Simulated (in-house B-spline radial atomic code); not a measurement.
**Ionising No⁺ with different functionals**

Computed with a radial B-spline atomic code at the basis-set limit: scalar-relativistic (spin-free X2C) Hamiltonian, Fermi nucleus of rms radius 5.89892 fm, spin-polarised at highest spin, spherical fractional occupations for the functionals, and exact exchange of hybrids averaged over the configuration. The ionisation energy is the difference of two self-consistent energies, [Rn] 5f14 7s1 → [Rn] 5f14, without Breit or QED terms; ε is the level of the shell that loses the electron (its least bound occupied spin orbital). There is no spin-orbit coupling in this Hamiltonian.

| method | rung | ΔSCF (eV) | -ε(7s) (eV) |
| --- | --- | --- | --- |
| PBE0 | global hybrid | 12.78 | 10.61 |
| B3LYP | global hybrid | 13.07 | 10.64 |
| TPSSh | global hybrid | 12.61 | 10.10 |
| BHandHLYP | global hybrid | ? | ? |
| r2SCAN0 | global hybrid | ? | ? |
| B97-1 | global hybrid | 12.55 | 10.23 |
| HSE06 | range-separated hybrid | 12.82 | 10.32 |
| wB97X | range-separated hybrid | 12.38 | 12.27 |
| CAM-B3LYP | range-separated hybrid | 13.00 | 11.78 |
| LC-wPBE | range-separated hybrid | 12.59 | 12.61 |

(1) What does BHandHLYP give?

(2) What does r2SCAN0 give?

(3) Among the functionals, which spreads more, the ΔSCF values or the orbital energies?

(4) How do they compare with the NIST value?

Results:

(1) ΔSCF 12.70 eV, and -ε(7s) = 11.17 eV.

(2) ΔSCF 12.62 eV, and -ε(7s) = 10.74 eV.

(3) The orbital energies: ΔSCF values span about 0.69 eV and the orbital energies 2.51 eV.

(4) NIST lists 12.93 eV ± 0.04 (tabulated theory, ground level to ground level). Errors run from -0.55 to +0.14 eV; CAM-B3LYP is closest (+0.07 eV), but part of that can be cancellation, since the calculations leave out Breit-QED terms.

Run times: 10 timed runs behind this took 1.5 to 13 s of wall time each (median 2.1 s), on one thread (processor not recorded).
